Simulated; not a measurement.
`C[NH][Ge]([F])([F])[F]` + acetic acid → `CC(=O)[O][Ge]([F])([F])[F]` + CH₃NH₂ at 600 K and 1 bar (ligand exchange at a Ge–N bond).

Program: an electronic-structure code. Geometries: PBE0-D4/def2-TZVP. ΔE: electronic, gas phase. CBS: MP2 limit from def2 TZ/QZ plus the TZ coupled-cluster correction, frozen cores. For Ge outer-core shells are correlated without core-valence functions, which leaves a few kJ/mol of doubt a bond. Scalar relativity is left out up to krypton. One conformer a species, not always the lowest. Close contacts that the SMILES don't draw, and that count in the energies: Ge···O 2.15 Å in `CC(=O)[O][Ge]([F])([F])[F]`.

| species | CCSD(T)/CBS energy (Eh) | H − E (kJ/mol) | S (J/(mol·K)) |
| --- | --- | --- | --- |
| `C[NH][Ge]([F])([F])[F]` | -2470.78181 | 228.8 | 475.2 |
| `CC(=O)O` | -228.87529 | 204.1 | 348.2 |
| `CC(=O)[O][Ge]([F])([F])[F]` | -2603.90387 | 233.2 | 519.7 |
| CH₃NH₂ | -95.75281 | 199.3 | 283.8 |

H − E and S are ideal-gas, rigid-rotor, harmonic terms from PBE0-D4/def2-TZVP, for one conformer and one mirror image of each species. 1 Eh = 2625.50 kJ/mol, R = 8.31446 J/(mol·K).

Question: By hand: ΔE, ΔH, ΔS and ΔG.

Answer: ΔE = (-2603.90387) + (-95.75281) − (-2470.78181) − (-228.87529) = 0.00042 Eh = 1.1 kJ/mol. Δ(H − E) = 233.2 + 199.3 − 228.8 − 204.1 = -0.4, so ΔH = 0.7 kJ/mol. ΔS = 519.7 + 283.8 − 475.2 − 348.2 = -19.9 J/(mol·K). ΔG = 0.7 − 600 × (-19.9)/1000 = 12.6 kJ/mol.

Question: By hand: the equilibrium constant, and the temperature at which ΔG would vanish if ΔH and ΔS stayed fixed.

Answer: log₁₀ K = −ΔG/(RT ln 10) = -1.1. ΔH and −TΔS have one sign here, so there is no such temperature. One of them is within its doubt of zero, so this could turn.

TΔS isn't small against ΔH here. A doubt of 5 kJ/mol in ΔE shifts log₁₀ K by 0.4 here. Other conformers and mirror images would add mixing entropy, several J/(mol·K) or more a flexible species. Modes under 60 cm⁻¹, often nearly free rotors, make the harmonic entropy too high. These are equilibria of isolated gas molecules and say nothing of rates. Largest T1 diagnostic: 0.015 (customary marks: 0.02 for closed shells, 0.045 for open ones).

Wall-clock times of runs on species here (7 to 11 atoms): PBE0-D4/def2-TZVP relaxation (4 runs), 4.4 to 54 s each on 2 to 4 threads, plus one NVIDIA H100 GPU for one of the runs; PBE0-D4/def2-TZVP vibrational analysis (4 runs), 25 s to 3.8 min each on 2 to 4 threads, plus one NVIDIA H100 GPU for one of the runs. They ran on AMD EPYC 7R13 or Arm Neoverse V2 (where recorded). Some hosts and some GPUs were shared with other jobs. The program was a development build.
